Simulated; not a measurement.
Reactions of GaH$_{4}$N, SMILES `[NH2][GaH2]`.

Isolated molecules relaxed with PBE0-D4/def2-TZVP; ΔE leaves out vibrations. CCSD(T)/CBS is the MP2 limit (def2-TZVPP, def2-QZVPP) plus CCSD(T) − MP2 in def2-TZVPP, frozen cores. This one scheme is used for every species, atoms too. Open shells (•) are unrestricted, without spin–orbit coupling. Spin–orbit coupling would lower the free atoms: a little for Cl, F; clearly for Ga. Bonds to Ga, Ge are less sure, by a few kJ/mol each and by 10 to 20 or more in all where they break to atoms, as the def2 sets lack core-valence functions. Scalar relativity is left out up to krypton. One conformer a species, not always the lowest.

| reaction | MP2/CBS(def2) (kcal/mol) |
| --- | --- |
| `[NH2][GaH2]` → Ga• + 4 H• + N• | 398.0 |
| `[NH2][GaH2]` + Cl• → `[NH2][GaH]`• + HCl | -21.7 |
| `[NH2][GaH2]` + `B[CH]([GeH3])C=N` → `N=[CH][GaH][NH2]` + `B[CH2][GeH3]` | 1.0 |
| `[NH2][GaH2]` + `F[C](F)F`• → `[NH2][GaH]`• + `FC(F)F` | -26.7 |
| `[NH2][GaH2]` → `[NH2][GaH]`• + H• | 86.5 |
| `[NH2][GaH2]` + CH₃OH → `C[O][GaH2]` + NH₃ | -2.9 |
| `[NH2][GaH2]` + `C[SiH3]` → `C[SiH2][GaH2]` + NH₃ | 12.4 |
| `[NH2][GaH2]` + `C#CSC` → `[GaH3]` + `C#CSCN` | 30.3 |
| `[NH2][GaH2]` + F• → `[NH2][GaH]`• + H–F | -60.2 |
| `[NH2][GaH2]` + `[AlH2][SiH2][SiH3]` → `[AlH2][SiH2][SiH2][GaH2]` + NH₃ | 7.4 |

(1) Give the CCSD(T)/CBS values in the same order. (Best estimate.)

Largest T1 diagnostic: 0.016, for `[NH2][GaH]`•.

Answers

(1) The calculation gave: 398.5, -18.6, 0.1, -25.4, 89.1, -2.9, 10.9, 29.2, -53.4, 6.5 kcal/mol.

Wall-clock times of runs on species here (2 to 13 atoms): PBE0-D4/def2-TZVPP single point (19 runs), 0.15 to 6.5 s each on 2 to 4 threads, plus one NVIDIA H100 GPU for one of the runs; PBE0-D4/def2-TZVP vibrational analysis (18 runs), 1.2 s to 3.9 min each on 2 to 4 threads, plus one NVIDIA H100 GPU for one of the runs. They ran on various AMD EPYC, Arm Neoverse and Intel Xeon processors (where recorded). Some hosts and some GPUs were shared, so the times are rough. The program was a development build.
